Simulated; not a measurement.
Np+, configuration [Rn] 5f4 6d1 7s1.

Calculated with a radial shooting solver on a logarithmic mesh with Libxc functionals: scalar-relativistic Kohn-Sham, PBE, spin-polarised, spherical densities, point nucleus; open shells are filled with parallel spins first (spin-orbit coupling, left out, can overturn this in heavy ions).

Energy parts (eV):
| part | energy |
|---|---|
| total | -782795.27 |
| kinetic | 926308.98 |
| electron-nucleus | -1986166.06 |
| Hartree | 290154.49 |
| exchange-correlation | -13092.69 |

Orbitals (lengths in bohr, moments of r in powers of bohr; r(90%) holds 90 % of the orbital's charge):
orbital  occ.  eigenvalue (eV)  r(90%)
1s up       1        -119236.1  0.0249
1s down     1        -119236.1  0.0249
2s up       1        -22391.86  0.0881
2s down     1        -22391.84  0.0881
2p up       3        -18517.60  0.0862
2p down     3        -18517.58  0.0862
3s up       1        -5679.150   0.214
3s down     1        -5678.768   0.214
3p up       3        -4607.272   0.224
3p down     3        -4606.873   0.224
3d up       5        -3696.784   0.211
3d down     5        -3696.469   0.211
4s up       1        -1462.080   0.450
4s down     1        -1461.818   0.450
4p up       3        -1112.309   0.490
4p down     3        -1112.090   0.490
4d up       5        -766.9023   0.520
4d down     5        -766.6616   0.520
4f up       7        -402.7972   0.538
4f down     7        -402.4190   0.537
5s up       1        -332.4324   0.921
5s down     1        -331.1467   0.919
5p up       3        -224.0047    1.05
5p down     3        -222.2886    1.04
5d up       5        -111.5194    1.25
5d down     5        -109.3461    1.25
6s up       1         -57.0100    2.04
6s down     1         -54.5092    2.04
6p up       3         -30.9366    2.56
6p down     3         -28.7056    2.57
5f up       4         -11.2821    2.26
7s up       1          -9.9796    5.23
5f down     0          -8.8180    2.30
6d up       1          -8.5190    4.38
7s down     0          -8.2671    5.27
6d down     0          -6.6765    4.46
7p up       0          -5.7000    7.06

The highest occupied level is 6d up at -8.519 eV. The configuration is held as typed, so some empty levels lie below it. Summed over all electrons, <r^2> = 77.78 bohr^2, which gives a Langevin (diamagnetic) susceptibility term of -61.6 x 10^-6 cm^3/mol.

The calculation behind this took 0.56 s on one thread (processor not recorded).
